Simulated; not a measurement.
The gradient vanishes at this geometry of YH3 (point group D3h).

```xyz
4

Y      0.0000     0.0000     0.0000
H      1.9865     0.0000     0.0000
H     -0.9932     1.7203     0.0000
H     -0.9932    -1.7203     0.0000
```
Charge 0, spin multiplicity 1.

Minimum or saddle, according to PBE-D3(BJ)/def2-TZVP with def2 ECPs, restricted as run?

First-order saddle, 225i cm⁻¹. Vibrational wavenumbers (cm⁻¹): 225i, 587, 587, 1415, 1415, 1482. The lowest imaginary mode moves mainly H2, H3, H4. Stepping along it and relaxing lowers the energy by 0.038 eV: the bonds are kept, in a shape that is pyramidal, angles summing to 338° (that point against this one: another conformation or arrangement), and the point group is then C3v (minimum). The finite-difference Hessian keeps the D3 coordination weights fixed.
